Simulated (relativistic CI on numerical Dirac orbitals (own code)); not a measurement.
**Fm⁵³⁺: q coefficients and field-shift factors**

Calculated at this level of theory: Dirac-Coulomb-Breit CI, orbitals from a KLI potential per configuration, derivatives by finite differences, unscaled Slater integrals, QED left out (own radial code, finite nucleus).

Configurations in the expansion (outside the closed core [Ar] 3d10): 4s2.4p6.4d10.4f, 4s2.4p6.4d9.4f2, 4s2.4p5.4d10.4f2, 4s2.4p6.4d10.5s, 4s2.4p6.4d10.5p, 4s.4p6.4d10.4f2, 4s2.4p6.4d9.4f.5s, 4s2.4p6.4d10.5d. Levels of other configurations are missing.

With x = (α/α₀)² − 1 an excitation energy changes as ω = ω₀ + qx; K = 2q/ω₀ is the relative enhancement. Terms are leading LS components, so labels can repeat. The field-shift factor is F = δν/δ⟨r²⟩ for the transition from the lowest level.

Lowest level 4s2.4p6.4d10.4f 2F°_5/2.

```
                  Level  ω₀ (cm⁻¹)  q (cm⁻¹)  F (GHz/fm²)
4s2.4p6.4d10.4f 2F°_7/2     200020    187400         30.9
 4s2.4p6.4d9.4f2 4F_5/2    2611614     25960          178
 4s2.4p6.4d9.4f2 4F_3/2    2612202     35500          178
 4s2.4p6.4d9.4f2 4G_7/2    2643086     28180          180
4s2.4p6.4d9.4f2 2K_13/2    2660953     16380          179
 4s2.4p6.4d9.4f2 4H_9/2    2678731     21880          179
 4s2.4p6.4d9.4f2 2D_5/2    2689740     30540          182
4s2.4p6.4d9.4f2 4I_11/2    2695296     19180          180
 4s2.4p6.4d9.4f2 4D_3/2    2722513     36940          183
 4s2.4p6.4d9.4f2 4G_7/2    2726270     26950          182
 4s2.4p6.4d9.4f2 4P_1/2    2745638     38040          181
 4s2.4p6.4d9.4f2 2H_9/2    2755877     24770          183
 4s2.4p6.4d9.4f2 4F_7/2    2800054    208900          208
 4s2.4p6.4d9.4f2 4F_9/2    2829189    214800          210
4s2.4p6.4d9.4f2 4K_15/2    2831303    201400          209
 4s2.4p6.4d9.4f2 4F_5/2    2835069    211700          209
 4s2.4p6.4d9.4f2 2D_5/2    2850888     62040          190
4s2.4p6.4d9.4f2 4H_11/2    2851697    206600          209
 4s2.4p6.4d9.4f2 2G_7/2    2855383    211900          211
4s2.4p6.4d9.4f2 4H_13/2    2863856    204100          209
 4s2.4p6.4d9.4f2 2H_9/2    2879963    207100          211
4s2.4p6.4d9.4f2 2L_17/2    2882818    206200          212
 4s2.4p6.4d9.4f2 4D_5/2    2883934    202700          209
```

At this charge energies of transitions that change n are usually good to better than 1 %, and those within a shell (Δn = 0) to a few per cent.

(1) Which transition from the lowest level has the largest |K|?

Results:

(1) 4s2.4p6.4d10.4f 2F°_7/2 at 200020 cm⁻¹, K = 1.87.
